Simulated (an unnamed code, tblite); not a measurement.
Spin states of OsCO tetrapyrazinoporphyrazine (C₂₅H₈N₁₆OOs), formally d⁶, each relaxed with r2SCAN-D4/def2-SVP in the unnamed code. Electronic energies in the gas phase.

In the def2 sets Os takes a core potential; there is no spin–orbit coupling. The xTB rows come from tblite. B3LYP takes the VWN-RPA correlation. Single mean-field runs in def2-SVP are fitted with def2-universal-jkfit.

Singlet geometry (C4v within 0.1 Å):

Cartesian coordinates in Å:
```
C -4.170 -3.405 3.586
C -3.511 -4.519 3.016
N -2.505 -4.406 2.146
C -2.176 -3.145 1.873
C -2.836 -2.031 2.442
N -3.846 -2.141 3.304
C -2.196 -0.830 1.906
N -2.546 0.409 2.194
C -2.005 1.503 1.692
N -0.955 1.589 0.797
C -0.682 2.907 0.481
N 0.237 3.360 -0.351
C 1.059 2.622 -1.072
N 1.160 1.243 -1.088
C 2.122 0.828 -1.989
N 2.471 -0.411 -2.279
C 1.933 -1.505 -1.774
N 0.929 -1.590 -0.827
C 0.610 -2.908 -0.563
N -0.311 -3.361 0.267
C -1.133 -2.624 0.990
N -1.186 -1.244 1.058
C 1.482 -3.743 -1.389
N 1.555 -5.070 -1.473
C 2.485 -5.500 -2.329
C 3.306 -4.629 -3.081
N 3.225 -3.299 -3.003
C 2.304 -2.872 -2.141
C 2.701 2.028 -2.593
N 3.666 2.138 -3.504
C 3.957 3.401 -3.822
C 3.297 4.514 -3.253
N 2.324 4.402 -2.347
C 2.041 3.141 -2.024
C -1.614 3.740 1.240
N -1.731 5.066 1.275
C -2.691 5.495 2.097
C -3.512 4.624 2.849
N -3.399 3.295 2.806
C -2.435 2.869 1.992
H -4.991 -3.563 4.296
H -3.823 -5.534 3.288
H 2.598 -6.585 -2.438
H 4.052 -5.044 -3.769
H 4.750 3.559 -4.564
H 3.581 5.529 -3.556
H -2.833 6.580 2.175
H -4.285 5.038 3.508
Os 0.116 0.002 0.130
C 1.319 0.028 1.477
O 2.092 0.046 2.345
```

Triplet geometry (C2v within 0.1 Å):

Cartesian coordinates in Å:
```
C -0.0990 -6.1402 -1.8572
C 1.0908 -5.7889 -2.5421
N 1.6681 -4.5923 -2.4370
C 1.0172 -3.7534 -1.6285
C -0.1748 -4.1054 -0.9427
N -0.7487 -5.3057 -1.0463
C -0.5753 -2.9527 -0.1580
N -1.6354 -2.8915 0.6497
C -2.1189 -1.8075 1.1899
N -1.6877 -0.5021 0.9861
C -2.4818 0.3953 1.6909
N -2.3905 1.6962 1.6933
C -1.4578 2.4127 1.0639
N -0.2856 1.9332 0.4961
C 0.4555 2.9775 -0.0373
N 1.6478 2.8890 -0.6293
C 2.2250 1.7855 -1.0169
N 1.7012 0.4994 -0.9641
C 2.5870 -0.4171 -1.5193
N 2.4017 -1.6985 -1.6751
C 1.3381 -2.3879 -1.2592
N 0.3523 -1.9470 -0.3874
C 3.7788 0.3321 -1.9469
N 4.8824 -0.1104 -2.5401
C 5.7734 0.8541 -2.7984
C 5.5514 2.2113 -2.4867
N 4.4289 2.6540 -1.9078
C 3.5561 1.6896 -1.6368
C -0.2910 4.2018 0.1828
N 0.0159 5.4574 -0.1492
C -0.9040 6.3479 0.2208
C -2.0938 5.9966 0.9059
N -2.4007 4.7440 1.2419
C -1.4828 3.8498 0.8689
C -3.4904 -0.3918 2.4174
N -4.4710 0.0252 3.2112
C -5.2159 -0.9695 3.7077
C -4.9921 -2.3271 3.3993
N -4.0149 -2.7397 2.5833
C -3.2667 -1.7496 2.1090
H -0.5241 -7.1432 -1.9858
H 1.5785 -6.5226 -3.1955
H 6.7122 0.5494 -3.2759
H 6.3164 2.9595 -2.7260
H -0.7095 7.3986 -0.0266
H -2.8119 6.7779 1.1834
H -6.0353 -0.6895 4.3803
H -5.6373 -3.1000 3.8337
Os 0.1473 -0.0305 0.2404
C 1.0831 -0.2243 1.7669
O 1.6880 -0.3495 2.7536
```

Run but left out: PBE-QIDH/def2-SVP (triplet: ⟨S²⟩ 2.21, where a pure state has 2.00).

Only these spin states were relaxed. A quintet, which d6 allows, wasn't run and may lie lower.

```
               level  triplet − singlet (kcal/mol)  lowest of these
            GFN1-xTB                          30.3          singlet
LDA (SPW92)/def2-SVP                          32.3          singlet
     PBE-D4/def2-SVP                          31.0          singlet
   B3LYP-D4/def2-SVP                          34.5          singlet
```

Task: Estimate the rows for GFN2-xTB, r2SCAN-D4/def2-SVP, PBE0-D4/def2-SVP.

Result: 
```csv
level,triplet − singlet (kcal/mol),lowest of these
GFN2-xTB,18.3,singlet
r2SCAN-D4/def2-SVP,31.9,singlet
PBE0-D4/def2-SVP,34.5,singlet
```

The xTB methods have no spin-polarisation term.

Task: How do the metal–ligand distances follow the spin state?

Result: 
| state | donor atoms | mean metal–ligand distance (Å) | range (Å) | Mulliken spin on the metal (PBE0) |
| --- | --- | --- | --- | --- |
| singlet | 5 | 1.984 | 1.81–2.03 | 0 |
| triplet | 5 | 1.986 | 1.80–2.04 | 0.08 |

⟨S²⟩ at PBE0-D4/def2-SVP: singlet 0.00 (pure 0.00), triplet 2.03 (pure 2.00). The unpaired electrons of the triplet sit mostly on the ligands.

Timing: 16 timed runs behind this (inputs of 51 atoms), on 1 to 2 threads of AMD EPYC 7R13, plus one NVIDIA H100 GPU for 12 of the runs. For example: PBE0-D4/def2-SVP single point in the unnamed code (2 runs), 5 to 7 s each on one NVIDIA H100 GPU, with 2 threads; PBE-D4/def2-SVP single point in the unnamed code (2 runs), 6.5 to 8 s each on one NVIDIA H100 GPU, with 2 threads; r2SCAN-D4/def2-SVP single point in the unnamed code (2 runs), 6 to 12 s each on one NVIDIA H100 GPU, with 2 threads; B3LYP-D4/def2-SVP single point in the unnamed code (2 runs), 4.8 to 16 s each on one NVIDIA H100 GPU, with 2 threads; r2SCAN-D4/def2-SVP relaxation in the unnamed code (2 runs), 35 s to 3.1 min each on one NVIDIA H100 GPU, with 2 threads. The hosts and some GPUs were shared, and the unnamed code was a development build.
